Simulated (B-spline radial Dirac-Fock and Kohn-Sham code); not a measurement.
These are calculated numbers from a radial atomic solver; the model is relaxed Dirac-Fock hole states (ΔSCF) with Breit and QED corrections and a finite nucleus. Free neutral atoms.

Q: Order these X-ray lines by photon energy, lowest first.
A. Tm Kβ2'
B. Cs Kβ3
C. Hg Kα1
D. At Kα1
E. Hg Kβ2''
F. Tm Kα1

A: B (34912.7 eV), F (50738.6 eV), A (59047.4 eV), C (70814.0 eV), D (81512.1 eV), E (82411.2 eV).
